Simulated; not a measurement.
The iridium ion Ir+, 76 electrons, occupied as [Xe] 4f14 5d7 6s1 (the NIST ground configuration).

All-electron calculation, scalar-relativistic Kohn-Sham, PBE, spin-unpolarised, spherical densities, point nucleus. Program: a radial shooting solver on a logarithmic mesh with Libxc functionals.

Energy parts (eV):
part                       energy
total                  -485102.47
kinetic                 539468.10
electron-nucleus      -1203272.00
Hartree                 188111.82
exchange-correlation     -9410.38

Orbitals (lengths in bohr, moments of r in powers of bohr; r(max) is where P^2 peaks; r(90%) holds 90 % of the orbital's charge):
\begin{tabular}{lrrrrr}
orbital & occ. & eigenvalue (eV) & r(90%) & <r> & r(max) \\ \hline
1s & 2 & -76147.11 & 0.0318 & 0.01743 & 0.01082 \\
2s & 2 & -13327.33 & 0.114 & 0.07360 & 0.06228 \\
2p & 6 & -11577.52 & 0.108 & 0.06624 & 0.05138 \\
3s & 2 & -3123.528 & 0.279 & 0.1904 & 0.1756 \\
3p & 6 & -2611.975 & 0.286 & 0.1913 & 0.1745 \\
3d & 10 & -2049.421 & 0.269 & 0.1733 & 0.1421 \\
4s & 2 & -672.8908 & 0.607 & 0.4233 & 0.3972 \\
4p & 6 & -505.1529 & 0.654 & 0.4505 & 0.4175 \\
4d & 10 & -299.2812 & 0.715 & 0.4784 & 0.4262 \\
4f & 14 & -70.4860 & 0.869 & 0.5352 & 0.3950 \\
5s & 2 & -106.3027 & 1.40 & 0.9780 & 0.8906 \\
5p & 6 & -63.0462 & 1.65 & 1.134 & 1.003 \\
5d & 7 & -15.3235 & 2.61 & 1.670 & 1.297 \\
6s & 1 & -13.5667 & 3.96 & 2.704 & 2.324 \\
6p & 0 & -7.2077 & 5.42 & 3.649 & 3.062 \\
\end{tabular}

The highest occupied level is 6s at -13.567 eV. For comparison, the ionisation energy in NIST's Atomic Spectra Database is 17.0 eV (semi-empirical). In exact Kohn-Sham theory the highest level is minus the ionisation energy, but local and semilocal functionals leave it too shallow, through self-interaction and a potential that decays too fast; potentials with the right tail come closer.

Beside tabulated values, note that spin-unpolarised runs miss the spin-polarisation part of the exchange energy of open shells.

Timing: the calculation behind this took 0.17 s on one thread (processor not recorded).
